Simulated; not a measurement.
Values are calculated unless marked as measured or tabulated.
Coulomb parameter of the 3d shell of the vanadium ion V3+ in the model configuration [Ar] 3d1 4s1, as a second difference U = [E(n + 0.5) + E(n - 0.5) - 2 E(n)] / (0.5)^2 with all orbitals relaxed. "Bare": the charge of the atom changes with n. "Screened": the 4s shell takes up the change at fixed total charge, which measures U(3d,3d) + U(4s,4s) - 2 U(3d,4s). Level of theory: scalar-relativistic Kohn-Sham, r2SCAN, spin-unpolarised, spherical densities, finite nucleus; meta-GGA in the generalised Kohn-Sham scheme; Fermi nuclear charge, rms radius 3.6002 fm (a radial shooting solver on a logarithmic mesh with Libxc functionals). Estimate both.

Answer. U(bare) = 17.990 eV, U(screened by 4s) = 3.762 eV, against the Slater integral F0(3d,3d) = 22.461 eV with frozen orbitals.

Cost: 5 timed runs behind this took 0.1 to 0.12 s of wall time each (median 0.12 s), on one thread (processor not recorded).
